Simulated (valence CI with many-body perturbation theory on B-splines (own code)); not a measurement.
**Forbidden lines of Ac16+**

Level of theory: valence CI with perturbative core correlation (CI+MBPT): five valence electrons over a frozen Dirac-Fock core [Xe] 4f14, radial functions for each j: 7 s, 7 p, 8 d, 6 f, 4 g, 1 h, with the one-electron correlation potential Σ1, the two-electron term Σ2, the three-electron term Σ3, Breit, model QED; selected CI, second order for the rest (own B-spline code, finite nucleus).

No measured levels were compared; by estimate terms of the open shell hold to 2 to 4 % of their energy, and close levels can change places. Among the levels kept, up to 290 cm⁻¹ of a level comes from second order outside the variational space, and about a tenth of that is noise between levels of different J, which matters for small intervals. The list stops below the first excitations out of the core. Only levels of the ground parity were solved; by the run's estimate the other parity begins above the list, which can be wrong where configurations are misplaced.

Lines 1 to 50 of 120 in falling wavelength, among levels below 544560 cm⁻¹, chosen from the decays that carry over 1 % of a level's rate. Wavelengths and rates use the calculated energies, so an error of 2000 cm⁻¹ moves a line at 1116 nm by 22 % and its rate by three times that or more. Electric multipoles are in the length gauge, E1 and E2 with the static RPA response of the core. Weak lines are less certain than strong ones. Lines between different terms over intervals too small for the method are left out, as are lines whose strength nearly cancels. Branching is blank where the lifetime is uncertain.

Levels are named by their leading jj configuration (3d3/2^4 stands for four electrons in 3d with j = 3/2), which in mixed levels can hold well under half, so a name can repeat and another be missing. Letters in brackets count levels of one name in rising energy.

| λ vac (nm) | Upper | Lower | Type | A (s⁻¹) | Branch % |
| --- | --- | --- | --- | --- | --- |
| 2299 | (5d3/2^3 5d5/2^2) J=11/2 | (5d3/2^3 5d5/2^2) J=7/2 [a] | E2 | 2.40e-07 |  |
| 1866 | (5d3/2^3 5d5/2^2) J=9/2 | (5d3/2^3 5d5/2^2) J=11/2 | M1 | 1.69e+00 | 11.1 |
| 1116 | (5d3/2^3 5d5/2^2) J=7/2 [b] | (5d3/2^3 5d5/2^2) J=5/2 [b] | M1 | 5.94e+00 | 3.9 |
| 1030 | (5d3/2^3 5d5/2^2) J=9/2 | (5d3/2^3 5d5/2^2) J=7/2 [a] | M1 | 1.18e+01 | 77.7 |
| 910.7 | (5d3/2^3 5d5/2^2) J=5/2 [b] | (5d3/2^3 5d5/2^2) J=3/2 [a] | M1 | 1.38e+01 | 2.5 |
| 701.5 | (5d3/2^3 5d5/2^2) J=1/2 | (5d3/2^3 5d5/2^2) J=3/2 [a] | M1 | 8.62e+01 | 95.4 |
| 532.1 | (5d3/2^2 5d5/2^3) J=1/2 [a] | (5d3/2^3 5d5/2^2) J=3/2 [b] | M1 | 7.11e+01 | 1.5 |
| 518.3 | (5d3/2^3 5d5/2^2) J=7/2 [a] | (5d3/2^3 5d5/2^2) J=5/2 [a] | M1 | 8.67e+01 | 5.4 |
| 457.5 | (5d3/2^3 5d5/2^2) J=7/2 [b] | (5d3/2^3 5d5/2^2) J=7/2 [a] | M1 | 2.88e+01 | 18.9 |
| 400.6 | (5d3/2^2 5d5/2^3) J=5/2 [b] | (5d3/2^3 5d5/2^2) J=3/2 [b] | M1 | 9.88e+01 | 2.3 |
| 391.7 | (5d3/2^3 5d5/2^2) J=3/2 [b] | (5d3/2^3 5d5/2^2) J=1/2 | M1 | 2.42e+01 | 2.6 |
| 384.4 | (5d3/2^2 5d5/2^3) J=1/2 [b] | (5d3/2^2 5d5/2^3) J=3/2 [a] | M1 | 1.60e+02 | 3.2 |
| 370.1 | (5d3/2^2 5d5/2^3) J=9/2 [c] | (5d3/2^2 5d5/2^3) J=9/2 [b] | M1 | 1.57e+02 | 7.5 |
| 368.7 | (5d3/2^2 5d5/2^3) J=7/2 [b] | (5d3/2^2 5d5/2^3) J=7/2 [a] | M1 | 5.87e+01 | 3.8 |
| 347.1 | (5d3/2^3 5d5/2^2) J=3/2 [b] | (5d3/2^3 5d5/2^2) J=5/2 [b] | M1 | 5.95e+01 | 6.5 |
| 310.7 | (5d3/2^3 5d5/2^2) J=5/2 [b] | (5d3/2^3 5d5/2^2) J=5/2 [a] | M1 | 4.92e+02 | 88.8 |
| 287.1 | (5d3/2^2 5d5/2^3) J=3/2 [c] | (5d3/2^2 5d5/2^3) J=1/2 [b] | M1 | 1.06e+02 | 3.6 |
| 279.4 | (5d3/2^2 5d5/2^3) J=9/2 [a] | (5d3/2^3 5d5/2^2) J=7/2 [b] | M1 | 3.03e+02 | 11.9 |
| 255.8 | (5d3/2^2 5d5/2^3) J=7/2 [a] | (5d3/2^3 5d5/2^2) J=5/2 [b] | M1 | 5.97e+02 | 15.9 |
| 255.4 | (5d3/2^2 5d5/2^3) J=5/2 [c] | (5d3/2^3 5d5/2^2) J=3/2 [b] | M1 | 7.31e+02 | 12.8 |
| 251.3 | (5d3/2^3 5d5/2^2) J=3/2 [b] | (5d3/2^3 5d5/2^2) J=3/2 [a] | M1 | 1.55e+02 | 16.8 |
| 243.7 | (5d3/2^3 5d5/2^2) J=5/2 [a] | (5d3/2^4 5d5/2) J=5/2 | M1 | 2.68e+03 | 100.0 |
| 241.1 | (5d3/2^2 5d5/2^3) J=5/2 [a] | (5d3/2^3 5d5/2^2) J=7/2 [a] | M1 | 5.79e+02 | 7.6 |
| 236.5 | (5d3/2^2 5d5/2^3) J=7/2 [a] | (5d3/2^3 5d5/2^2) J=9/2 | M1 | 8.73e+02 | 23.3 |
| 232.9 | (5d3/2^2 5d5/2^3) J=3/2 [b] | (5d3/2^2 5d5/2^3) J=5/2 [a] | M1 | 1.26e+02 | 5.2 |
| 225.6 | (5d3/2^2 5d5/2^3) J=1/2 [a] | (5d3/2^3 5d5/2^2) J=1/2 | M1 | 1.72e+03 | 36.6 |
| 224.4 | (5d3/2 5d5/2^4) J=7/2 [a] | (5d3/2^2 5d5/2^3) J=5/2 [c] | M1 | 5.18e+02 | 5.4 |
| 223.8 | (5d3/2^2 5d5/2^3) J=3/2 [c] | (5d3/2^2 5d5/2^3) J=5/2 [c] | M1 | 6.20e+01 | 2.1 |
| 223.2 | (5d3/2^2 5d5/2^3) J=5/2 [b] | (5d3/2^3 5d5/2^2) J=7/2 [b] | M1 | 4.37e+02 | 10.1 |
| 220.3 | (5d3/2^2 5d5/2^3) J=11/2 | (5d3/2^3 5d5/2^2) J=9/2 | M1 | 3.93e+02 | 14.9 |
| 212.3 | (5d3/2 5d5/2^4) J=5/2 [a] | (5d3/2^2 5d5/2^3) J=3/2 [a] | M1 | 6.99e+02 | 5.0 |
| 206.1 | (5d3/2^2 5d5/2^3) J=3/2 [a] | (5d3/2^3 5d5/2^2) J=1/2 | M1 | 2.64e+02 | 3.2 |
| 205.7 | (5d3/2 5d5/2^4) J=7/2 [a] | (5d3/2^2 5d5/2^3) J=9/2 [b] | M1 | 5.52e+02 | 5.8 |
| 205.3 | (5d3/2^2 5d5/2^3) J=9/2 [c] | (5d3/2^2 5d5/2^3) J=11/2 | M1 | 3.28e+01 | 1.6 |
| 198.7 | (5d3/2^2 5d5/2^3) J=7/2 [c] | (5d3/2^2 5d5/2^3) J=5/2 [a] | M1 | 4.04e+01 | 1.1 |
| 197.0 | (5d3/2^2 5d5/2^3) J=11/2 | (5d3/2^3 5d5/2^2) J=11/2 | M1 | 2.24e+03 | 85.0 |
| 193.1 | (5d3/2^2 5d5/2^3) J=3/2 [a] | (5d3/2^3 5d5/2^2) J=5/2 [b] | M1 | 1.14e+03 | 13.7 |
| 192.4 | (5d3/2^2 5d5/2^3) J=7/2 [a] | (5d3/2^3 5d5/2^2) J=7/2 [a] | M1 | 1.35e+03 | 35.9 |
| 187.6 | (5d3/2^2 5d5/2^3) J=9/2 [a] | (5d3/2^3 5d5/2^2) J=11/2 | M1 | 8.79e+02 | 34.4 |
| 186.0 | (5d3/2^2 5d5/2^3) J=5/2 [b] | (5d3/2^3 5d5/2^2) J=5/2 [b] | M1 | 1.87e+03 | 43.3 |
| 182.0 | (5d3/2^2 5d5/2^3) J=9/2 [b] | (5d3/2^3 5d5/2^2) J=7/2 [b] | M1 | 4.69e+02 | 7.8 |
| 174.7 | (5d3/2^2 5d5/2^3) J=7/2 [b] | (5d3/2^3 5d5/2^2) J=7/2 [b] | M1 | 4.67e+02 | 29.9 |
| 173.5 | (5d3/2^2 5d5/2^3) J=9/2 [a] | (5d3/2^3 5d5/2^2) J=7/2 [a] | M1 | 1.34e+03 | 52.6 |
| 170.7 | (5d3/2^2 5d5/2^3) J=1/2 [a] | (5d3/2^3 5d5/2^2) J=3/2 [a] | M1 | 2.90e+03 | 61.8 |
| 170.2 | (5d3/2 5d5/2^4) J=7/2 [a] | (5d3/2^2 5d5/2^3) J=5/2 [b] | M1 | 1.55e+03 | 16.2 |
| 169.9 | (5d3/2^2 5d5/2^3) J=3/2 [c] | (5d3/2^2 5d5/2^3) J=5/2 [b] | M1 | 7.17e+01 | 2.4 |
| 169.5 | (5d3/2^2 5d5/2^3) J=5/2 [c] | (5d3/2^3 5d5/2^2) J=7/2 [b] | M1 | 1.43e+03 | 24.9 |
| 167.2 | (5d3/2 5d5/2^4) J=5/2 [a] | (5d3/2^2 5d5/2^3) J=7/2 [a] | M1 | 2.48e+03 | 17.8 |
| 166.0 | (5d3/2^2 5d5/2^3) J=13/2 | (5d3/2^3 5d5/2^2) J=11/2 | M1 | 5.62e+02 | 98.8 |
| 165.7 | (5d3/2^3 5d5/2^2) J=7/2 [a] | (5d3/2^4 5d5/2) J=5/2 | M1 | 1.51e+03 | 94.4 |

Cost: the run behind this took 9.2 min of wall time on one thread of Arm Neoverse V1. The host was shared with other jobs, which can slow a run.
